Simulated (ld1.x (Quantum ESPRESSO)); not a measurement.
## berkelium (Bk), TM: configuration errors across variants

- Element: berkelium (Bk)
- Generator: ld1.x (Quantum ESPRESSO) 7.5
- Type: norm-conserving Troullier–Martins (Kleinman–Bylander form)
- Functional: LDA (PZ)
- Relativity: scalar-relativistic
- Frozen core: [Xe] 4f14 5d10 5f8
- Valence charge: 11
- Reference configuration: 6s2 6p6 6d1 7s2 7p0
- Partial waves: 6p (bound): rc 2.20 bohr; 6d (bound): rc 3.25 bohr; 6s (bound): rc 1.75 bohr
- Local potential: the s channel
- Core correction: none

Occupied shells without a wave of their own: 7s. They enter only through the test configuration that unscreens the potential.

All-electron excitation energies from the reference (eV): (1) 6s2 6p6 6d1 7s1 7p0 7.500; (2) 6s2 6p6 6d1 7s0 7p0 20.839; (3) 6s2 6p6 6d0 7s0 7p0 39.921; (4) 6s2 6p6 6d1 7s0 7p1 12.241; (5) 6s2 6p6 6d0 7s2 7p1 1.370; (6) 6s2 6p6 6d1 7s0 7p2 7.824; (7) 6s2 6p6 6d2 7s0 7p0 9.884.

For the base: The 7s level has no wave, so the channel is fitted at the deeper level alone: the likely source of the large errors.

Tests that are not counted but printed errors over 1 eV. “wave 6p (bound): rc 2.20 bohr becomes 6p (bound): rc 1.46 bohr”: 6s2 6p6 6d0 7s2 7p1 (solver errors, printed error -39.5 eV); 6s2 6p6 6d1 7s0 7p2 (solver errors, printed error -23.5 eV); 1 more.

The file “base” misses its own reference levels by 0.4 eV. The file “wave 6p (bound): rc 2.20 bohr becomes 6p (bound): rc 1.46 bohr” misses its own reference levels by 0.4 eV. The file “wave 6p (bound): rc 2.20 bohr becomes 6p (bound): rc 1.78 bohr” misses its own reference levels by 0.4 eV. The file “wave 6p (bound): rc 2.20 bohr becomes 6p (bound): rc 2.14 bohr” misses its own reference levels by 0.4 eV. The file “wave 6p (bound): rc 2.20 bohr becomes 6p (bound): rc 2.74 bohr” misses its own reference levels by 0.4 eV. The file “wave 6p (bound): rc 2.20 bohr becomes 6p (bound): rc 2.88 bohr” misses its own reference levels by 0.4 eV. The file “wave 6p (bound): rc 2.20 bohr becomes 6p (bound): rc 3.24 bohr” misses its own reference levels by 0.4 eV.

Errors AE − PS in meV (a dash: test not solved or not reliable):

```tsv
change	(1)	(2)	(3)	(4)	(5)	(6)	(7)	bound ghosts
base	-477	-1208	-1719	-959	+48	-793	-868	none
wave 6p (bound): rc 2.20 bohr becomes 6p (bound): rc 1.46 bohr	-477	-1208	-1724	–	–	–	-867	none
wave 6p (bound): rc 2.20 bohr becomes 6p (bound): rc 1.78 bohr	-477	-1208	-1723	-993	+27	-839	-867	none
wave 6p (bound): rc 2.20 bohr becomes 6p (bound): rc 2.14 bohr	-477	-1208	-1720	-970	+41	-808	-868	none
wave 6p (bound): rc 2.20 bohr becomes 6p (bound): rc 2.74 bohr	-477	-1207	-1711	-904	+82	-718	-868	none
wave 6p (bound): rc 2.20 bohr becomes 6p (bound): rc 2.88 bohr	-477	-1207	-1709	-892	+89	-702	-868	none
wave 6p (bound): rc 2.20 bohr becomes 6p (bound): rc 3.24 bohr	-477	-1206	-1708	-881	+96	-687	-868	none
```

Give the same row for: wave 6p (bound): rc 2.20 bohr becomes 6p (bound): rc 2.32 bohr.

-477, -1207, -1717, -946, +55, -775, -868; bound ghosts: none.

Cost: 8 timed runs behind this took 3.2 to 4.5 s of wall time each (median 3.2 s), on one thread (processor not recorded).
